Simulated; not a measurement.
# Ligand exchange: Sn(CH3)3Br + CH2ClF → Sn(CH3)3Cl + CH2BrF

Species: Sn(CH3)3Br (trimethyltin bromide), singlet; CH2ClF (chlorofluoromethane) `FCCl`, singlet; Sn(CH3)3Cl (trimethyltin chloride), singlet; CH2BrF (bromofluoromethane) `FCBr`, singlet. The partners trade Br for Cl: Sn–Br and C–Cl bonds give way to Sn–Cl and C–Br.

Shapes, held fixed at every level: PBE0-D4/def2-TZVP. Programs: an electronic-structure code. The zero-point and thermal change to 298 K, harmonic and unscaled (PBE0-D4/def2-TZVP), is -0.9 kJ/mol.

```csv
level,kind,ΔH(298 K) (kJ/mol),less CCSD(T)/def2-TZVPP
SPW92/def2-TZVPP,LDA,+11.3,+2.5
PBE-D4/def2-TZVPP,GGA,+8.8,0.0
B3LYP-D4/def2-TZVPP,global hybrid,+8.6,-0.2
r2SCAN0-D4/def2-TZVPP,global hybrid,+11.9,+3.1
wB97M-V/def2-TZVPP,range-separated hybrid,+10.6,+1.8
MP2/def2-TZVPP,perturbation theory,+9.7,+0.9
CCSD(T)/def2-TZVPP,coupled cluster or CI,+8.8,0.0
```

The highest level, CCSD(T)/def2-TZVPP, gives ΔH(298 K) = +8.8 kJ/mol; the levels span +8.6 to +11.9. The column of differences is taken from that level and isn't an error. No measured value is set beside it here. For atoms past krypton def2 sets carry core potentials with scalar relativity. Relativity is left out for Br. Outer-core shells of Br, Sn are correlated, in sets that cover them unevenly.

Cost: 28 timed runs behind this (inputs of 5 to 14 atoms) took 0.35 s to 3 min of wall time each (median 5.8 s), on 2 to 4 threads of AMD EPYC 7R13 or Arm Neoverse V2 (where recorded), plus one NVIDIA H100 GPU for 14 of the runs. Some hosts and some GPUs were shared with other jobs. The program was a development build.
